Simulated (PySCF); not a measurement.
**Excitation energy of No by level of theory**

No [Rn] 5f14 7s2 (1S) → No [Rn] 5f14 7s1 7p1, s spin flipped, as a difference of total energies. Calculation: PySCF 2.14, in cc-pVDZ-X2C (9s8p6d4f1g, 100 functions); the spin-free X2C one-electron Hamiltonian (Gaussian nucleus). Correlated levels: valence: [Xe] 4f14 5d10 frozen; valence and next inner shell: [Kr] 4d10 4f14 frozen. The calculations carry no spin-orbit coupling.

| method | excitation energy (cm⁻¹) |
| --- | --- |
| UHF | 22028 |
| LDA | 27705 |
| PBE | 25664 |
| PBE0 | 25050 |
| r2SCAN | 23737 |
| M06 | 28874 |
| PW91 | 25852 |
| revPBE | 24742 |
| MP2 (valence) | 27143 |
| SCS-MP2 (valence) | 26627 |
| MP2 (valence and next inner shell) | 27297 |
| SCS-MP2 (valence and next inner shell) | 26763 |

The upper determinant mixes two multiplicities, so it lies between the two terms.

The basis was made for the ground configuration and has no added diffuse functions, so the excitation energy can come out too high.
